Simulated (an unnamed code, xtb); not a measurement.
**C2H2BrF3: 3 structures ranked**

3 gas-phase structures of C2H2BrF3, found in a search over its isomers (lower ones may exist). Each was relaxed with GFN2-xTB; where two conformers were screened, the lower at r2SCAN-D4/def2-SVP is listed:

A. `FCC(F)(F)Br`, a singlet
B. `FC(F)[C@H](F)Br`, a singlet
C. `FC(F)(F)CBr`, a singlet

Make a reasoned guess at their ranking by r2SCAN-D4/def2-SVP single-point energy.

Calculated order at r2SCAN-D4/def2-SVP: C (0.0), A (70.6), B (80.7) kJ/mol.

Energies above the lowest of each column, in kJ/mol; the last columns are at BLYP-D3(BJ)/def2-SVP geometries (a dash: not run or not comparable):

```
structure  GFN2-xTB  HF/STO-3G  r2SCAN-D4/def2-SVP  BLYP-D3(BJ)/def2-SVP  CCSD(T)/def2-SVP + ΔMP2/def2-TZVPP
        C       0.0        0.0                 0.0                   0.0                                 0.0
        A      39.8       49.0                70.6                  60.9                                64.9
        B      50.3       64.3                80.7                  69.1                                   –
```

Every level run on C puts it lowest or level with the lowest. Flexible structures stand in one conformer each, not always the lowest. Frequencies (BLYP-D3(BJ)/def2-SVP) were run for A, C alone. ΔMP2 is the change of the MP2 energy from the smaller to the larger basis.

Programs: unnamed code, xtb 6.7.1.

Wall times with 8 atoms in the input: unnamed code (15 runs), 0.94 s to 2.9 min each. They ran on 2 threads of Intel Xeon at 2.5 GHz (Skylake/Cascade Lake). Each time covers all that its run computed. The hosts were shared with other jobs. The unnamed code was a development build.
